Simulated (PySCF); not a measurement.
Predicted microwave data (PySCF 2.14.0, PBE0-D3(BJ)/def2-SVP geometry optimisation, gas phase) for one isomer of C4H8F2O2:

```
Rotational constants : A = 2961, B = 1698, C = 1381 MHz
Dipole components    : |μa| = 0.82 D, |μb| = 0.67 D, |μc| = 0.72 D
Inertial defect      : -102.34 u·Å²
κ                    : -0.60
```

**Question.** Which candidate fits, each taken in the one conformer that was computed?
A. `[CH3:1][O:2][CH:3]([O:4][CH3:5])[CH:6]([F:7])[F:8]` with C1–O2–C3–O4 63°, O2–C3–O4–C5 -156°, O2–C3–C6–F7 168°
B. `[CH3:1][O:2][CH2:3][C:4]([F:5])([F:6])[O:7][CH3:8]` with C1–O2–C3–C4 -77°, O2–C3–C4–F5 -49°, C3–C4–O7–C8 179°
C. `[CH3:1][CH:2]([O:3][CH2:4][F:5])[O:6][CH2:7][F:8]` with C1–C2–O3–C4 -178°, C2–O3–C4–F5 -61°, C1–C2–O6–C7 -112°, C2–O6–C7–F8 73°
D. `[CH3:1][O:2][C:3]([F:4])([CH2:5][F:6])[O:7][CH3:8]` with C1–O2–C3–F4 -54°, O2–C3–C5–F6 -63°, O2–C3–O7–C8 51°

**Answer.** D. It is COC(F)(CF)OC, an asymmetric top, point group C1. The candidates at the same level (rigid rotor, commonest isotopes):

```
      SMILES  A (MHz)  B (MHz)  C (MHz)  μa (D)  μb (D)  μc (D)  Δ (u·Å²)  point group                        rotor
  CC(OCF)OCF     2895     1356     1057    0.52    0.56    0.66    -68.97           C1               asymmetric top
COCC(F)(F)OC     4392     1284     1247    1.05    0.59    1.16   -103.37           C1  near-prolate asymmetric top
COC(F)(CF)OC     2961     1698     1381    0.82    0.67    0.72   -102.34           C1               asymmetric top
COC(OC)C(F)F     2624     1648     1234    1.63    1.15    1.96    -89.64           C1               asymmetric top
```

`COCC(F)(F)OC` has A 48 % too high; `CC(OCF)OCF` has C 23 % too low; `COC(OC)C(F)F` has A 11 % too low. No structure here is proved a minimum.

Run times: 4 timed runs behind this (PBE0-D3(BJ)/def2-SVP geometry optimisation; inputs of 16 atoms) took 73 s to 2.8 min of wall time each, on one thread of Arm Neoverse N1 or Arm Neoverse V2. The hosts were shared with other jobs, which can slow a run.
